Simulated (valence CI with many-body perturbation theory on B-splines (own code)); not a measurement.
E1 transitions of Th IX

Level of theory: relativistic CI+MBPT: four valence electrons over a frozen Dirac-Fock core [Xe] 4f14 5d10, radial functions for each j: 7 s, 7 p, 7 d, 7 f, 4 g, 2 h, with the one-electron correlation potential Σ1 (screened to all orders), the two-electron term Σ2, the three-electron term Σ3, Breit, model QED; selected single and double excitations, second order for the rest, scaled by the run's own slope (own B-spline code, finite nucleus).

No measured levels were compared; by estimate levels hold to about 250 cm⁻¹ or 0.2 % of their energy and the worst to 1 %, as in measured heavy ions of charge 2 to 7; those with d or f electrons hold less well. The list stops below the first excitations out of the core.

Lines 251 to 300 of 532 in falling wavelength, among levels below 466520 cm⁻¹, chosen from the strongest by gf and those to the six lowest levels. Wavelengths and rates use the calculated energies, so an error of 500 cm⁻¹ moves a line at 651.4 Å by 0.33 % and its rate by three times that or more. Electric multipoles are in the length gauge, E1 and E2 with the static RPA response of the core. Weak lines are less certain than strong ones. Lines between different terms over intervals too small for the method are left out, as are lines whose strength nearly cancels. Where a level lies close to another of its J and parity, the split of strength between their lines is uncertain. The highest levels of a list are the least certain.

Levels are named by their leading jj configuration (3d3/2^4 stands for four electrons in 3d with j = 3/2), which in mixed levels can hold well under half, so a name can repeat and another be missing. Letters in brackets count levels of one name in rising energy.

```csv
λ vac (Å),Upper,Lower,A (s⁻¹),log gf,Branch %
651.4,(5f7/2 6s 6p1/2^2) J=4,(5f5/2 6s^2 6p1/2) J=3,5.40e+04,-4.51,0.0
651.2,(5f5/2 6s 6p1/2 6p3/2) J=3 [d],(5f7/2 6s^2 6p3/2) J=3,2.61e+08,-0.93,3.6
650.5,(6s 6p1/2^2 6d3/2) J=2,(6s^2 6p1/2 6d3/2) J=2 [a],3.05e+08,-1.01,7.7
649.4,(5f7/2 6s 6p1/2 6p3/2) J=1,(5f5/2 6s^2 6p3/2) J=2,5.05e+07,-2.02,0.4
647.9,(6s 6p1/2 6p3/2^2) J=1 [b],(6s^2 6p3/2^2) J=0,3.56e+08,-1.17,1.2
646.7,(5f5/2 6s 6p1/2 6p3/2) J=4 [b],(5f5/2 6s^2 6p3/2) J=4,4.91e+08,-0.56,5.9
646.0,(6s^2 6p1/2 7p1/2) J=1,(6s^2 6p1/2 6d3/2) J=2 [b],3.46e+09,-0.19,38.1
645.3,(5f7/2 6s 6p1/2^2) J=3,(5f5/2 6s^2 6p1/2) J=2,3.15e+08,-0.86,16.6
645.2,(6s 6p1/2 6p3/2^2) J=2,(5f5/2 6s^2 6p1/2) J=3,2.84e+08,-1.05,1.2
644.2,(5f5/2 6s 6p1/2 6p3/2) J=2 [c],(5f5/2 6s^2 6p3/2) J=3,5.27e+08,-0.79,2.0
643.6,(6s^2 6p1/2 7p1/2) J=1,(6s^2 6p1/2 6d3/2) J=2 [a],3.35e+09,-0.21,36.8
642.2,(5f7/2 6s 6p1/2^2) J=3,(5f7/2 6s^2 6p1/2) J=3,3.81e+08,-0.78,20.1
641.0,(5f5/2 6s 6p1/2 6p3/2) J=3 [d],(5f5/2 6s^2 6p3/2) J=2,3.90e+08,-0.77,5.3
640.9,(5f5/2 6s 6p1/2 6p3/2) J=3 [e],(5f7/2 6s^2 6p3/2) J=4,9.96e+08,-0.37,4.3
639.5,(5f7/2 6s 6p1/2 6p3/2) J=3 [d],(5f7/2 6s^2 6p3/2) J=2,5.51e+08,-0.63,2.1
638.1,(5f7/2 6s 6p1/2 6p3/2) J=4 [e],(5f7/2 6s^2 6p3/2) J=4,3.08e+08,-0.77,1.4
636.5,(5f7/2 6s 6p1/2 6p3/2) J=4 [d],(5f7/2 6s^2 6p3/2) J=3,9.32e+07,-1.29,1.3
635.8,(5f5/2 6s 6p1/2 6p3/2) J=1 [c],(5f5/2 6s^2 6p3/2) J=1,2.41e+08,-1.36,1.0
634.3,(5f5/2 6s 6p1/2 6p3/2) J=1 [d],(5f7/2 6s^2 6p3/2) J=2,1.00e+08,-1.74,0.3
634.0,(5f5/2 6s 6p1/2 6p3/2) J=2 [d],(5f5/2 6s^2 6p3/2) J=1,6.32e+08,-0.72,2.8
633.5,(6s 6p1/2^2 6d5/2) J=3,(6s 6p1/2 6p3/2^2) J=3,2.74e+08,-0.94,1.7
632.4,(5f7/2 6s 6p1/2 6p3/2) J=4 [d],(5f7/2 6s^2 6p3/2) J=5,3.82e+08,-0.69,5.5
631.8,(5f7/2 6s 6p1/2 6p3/2) J=3 [c],(5f7/2 6s^2 6p3/2) J=3,2.00e+08,-1.08,1.6
627.9,(5f5/2 6s 6p1/2 6p3/2) J=4 [b],(5f5/2 6s^2 6p3/2) J=3,7.86e+07,-1.38,0.9
627.7,(5f5/2 6s 6p1/2 6p3/2) J=2 [d],(5f7/2 6s^2 6p3/2) J=3,4.67e+07,-1.86,0.2
623.8,(5f7/2 6s 6p1/2 6p3/2) J=2 [b],(5f5/2 6s^2 6p3/2) J=3,8.74e+07,-1.59,1.1
623.3,(6s 6p1/2^2 6d5/2) J=2,(6s 6p1/2 6p3/2^2) J=3,8.23e+08,-0.62,8.2
620.9,(5f5/2 6s 6p1/2^2) J=2,(6s^2 6p3/2^2) J=2,1.78e+08,-1.29,1.3
620.6,(5f5/2 6s 6p1/2 6p3/2) J=2 [e],(5f5/2 6s^2 6p3/2) J=1,1.43e+08,-1.39,1.0
619.6,(6s 6p1/2^2 6p3/2) J=1,(6s^2 6p1/2 6p3/2) J=2,1.48e+09,-0.59,14.7
618.2,(5f5/2 6s 6p1/2 6p3/2) J=2 [d],(5f5/2 6s^2 6p3/2) J=2,4.11e+08,-0.93,1.8
618.0,(5f7/2 6s 6p1/2 6p3/2) J=5 [c],(5f7/2 6s^2 6p3/2) J=5,9.56e+08,-0.22,10.1
615.9,(5f7/2 6s 6p1/2 6p3/2) J=4 [d],(5f5/2 6s^2 6p3/2) J=4,2.03e+07,-1.98,0.3
612.1,(5f7/2 6s 6p1/2 6p3/2) J=3 [d],(5f7/2 6s^2 6p3/2) J=4,5.46e+07,-1.67,0.2
611.8,(5f5/2 6s 6p1/2 6p3/2) J=3 [d],(5f5/2 6s^2 6p3/2) J=3,5.35e+07,-1.68,0.7
611.4,(5f7/2 6s 6p1/2 6p3/2) J=3 [c],(5f5/2 6s^2 6p3/2) J=4,5.68e+08,-0.65,4.5
610.9,(5f7/2 6s 6p1/2 6p3/2) J=4 [e],(5f7/2 6s^2 6p3/2) J=3,4.97e+07,-1.60,0.2
609.1,(5f7/2 6s 6p1/2 6p3/2) J=2 [c],(5f5/2 6s^2 6p3/2) J=1,3.95e+07,-1.96,0.2
607.7,(6s 6p1/2 6p3/2^2) J=1 [a],(6s^2 6p3/2^2) J=2,6.32e+08,-0.98,3.2
607.2,(5f7/2 6s 6p1/2 6p3/2) J=4 [e],(5f7/2 6s^2 6p3/2) J=5,8.01e+08,-0.40,3.6
605.5,(5f5/2 6s 6p1/2 6p3/2) J=2 [e],(5f5/2 6s^2 6p3/2) J=2,1.70e+08,-1.33,1.1
604.3,(5f7/2 6s 6p1/2^2) J=3,(5f5/2 6s^2 6p1/2) J=3,2.35e+08,-1.05,12.4
603.3,(5f7/2 6s 6p1/2 6p3/2) J=2 [c],(5f7/2 6s^2 6p3/2) J=3,5.29e+08,-0.84,3.2
602.2,(5f7/2 6s 6p1/2 6p3/2) J=5 [c],(5f5/2 6s^2 6p3/2) J=4,1.86e+08,-0.95,2.0
601.6,(5f5/2 6s 6p1/2^2) J=3,(6s^2 6p3/2^2) J=2,1.69e+07,-2.19,0.3
594.6,(5f7/2 6s 6p1/2 6p3/2) J=3 [c],(5f5/2 6s^2 6p3/2) J=3,2.09e+07,-2.11,0.2
594.5,(5f7/2 6s 6p1/2 6p3/2) J=2 [c],(5f5/2 6s^2 6p3/2) J=2,1.36e+08,-1.44,0.8
594.5,(6s 6p1/2^2 6p3/2) J=1,(6s^2 6p1/2 6p3/2) J=1,4.22e+08,-1.17,4.2
594.3,(5f5/2 6s 6p1/2 6p3/2) J=3 [e],(5f5/2 6s^2 6p3/2) J=4,4.67e+08,-0.76,2.0
591.9,(5f7/2 6s 6p1/2 6p3/2) J=4 [e],(5f5/2 6s^2 6p3/2) J=4,3.30e+08,-0.81,1.5
```

(1) How does gf follow from A for the line at 618.2 Å?

## Answers

(1) gf = 1.4992 × (2J+1)_upper × A / σ², with σ = 161764 cm⁻¹ and 2J+1 = 5: gf = 0.118.

Run time: the run behind this took 4.1 min on one thread of Intel Xeon at 2.3 GHz. The host was shared with other jobs, which can slow a run.
